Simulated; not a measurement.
The numbers below are computed, except where a source is named.
Isoelectronic series with 8 electrons, all held in the configuration [He] 2s2 2p4, which need not be the ground one along the series. Code: a radial shooting solver on a logarithmic mesh with Libxc functionals. Model: Dirac Kohn-Sham, BLYP, spin-unpolarised, spherical densities, finite nucleus; open shells are shared between the two j in proportion to 2j + 1; Fermi nuclear charge, rms radius of each element as measured or else 0.836 A^(1/3) + 0.57 fm. Total energies (hartree) and mean radii <r> (bohr) (* marks an orbital that is empty in some or all of the ions):

ion    E (hartree)  3p3/2*  3p1/2*  3s1/2*    2p3/2    2p1/2    2s1/2
Tm61+   -8469.1160  0.1941  0.1836  0.1967  0.07477  0.06787  0.08202
Yb62+   -8740.4382  0.1910  0.1803  0.1932  0.07360  0.06658  0.08054
Lu63+   -9017.0163  0.1879  0.1770  0.1898  0.07245  0.06533  0.07910
Hf64+   -9298.9630  0.1849  0.1739  0.1865  0.07134  0.06410  0.07769
Ta65+   -9586.2928  0.1820  0.1708  0.1833  0.07027  0.06291  0.07632
W66+    -9879.0914  0.1792  0.1678  0.1802  0.06922  0.06175  0.07498
Re67+  -10177.4574  0.1765  0.1649  0.1771  0.06820  0.06062  0.07367
Os68+  -10481.4323  0.1738  0.1621  0.1741  0.06720  0.05951  0.07240
Ir69+  -10791.1875  0.1713  0.1593  0.1712  0.06624  0.05842  0.07115
Pt70+  -11106.7340  0.1687  0.1566  0.1684  0.06529  0.05737  0.06994
Au71+  -11428.2155  0.1663  0.1540  0.1656  0.06438  0.05633  0.06875
Hg72+  -11755.6939  0.1639  0.1514  0.1629  0.06348  0.05532  0.06758
Tl73+  -12089.3175  0.1616  0.1489  0.1603  0.06261  0.05433  0.06644
Pb74+  -12429.1509  0.1593  0.1464  0.1577  0.06176  0.05335  0.06533
Bi75+  -12775.3357  0.1571  0.1440  0.1552  0.06093  0.05240  0.06424
Po76+  -13127.9379  0.1549  0.1417  0.1527  0.06012  0.05147  0.06317
At77+  -13487.2582  0.1528  0.1394  0.1503  0.05933  0.05055  0.06212
Rn78+  -13852.8835  0.1508  0.1371  0.1479  0.05856  0.04966  0.06110
Fr79+  -14225.6863  0.1488  0.1349  0.1456  0.05781  0.04877  0.06009
Ra80+  -14605.4142  0.1468  0.1327  0.1433  0.05707  0.04791  0.05910
Ac81+  -14992.5153  0.1449  0.1306  0.1411  0.05635  0.04706  0.05813

Cost: 21 timed runs behind this needed 0.05 s of wall time each, on one thread (processor not recorded).
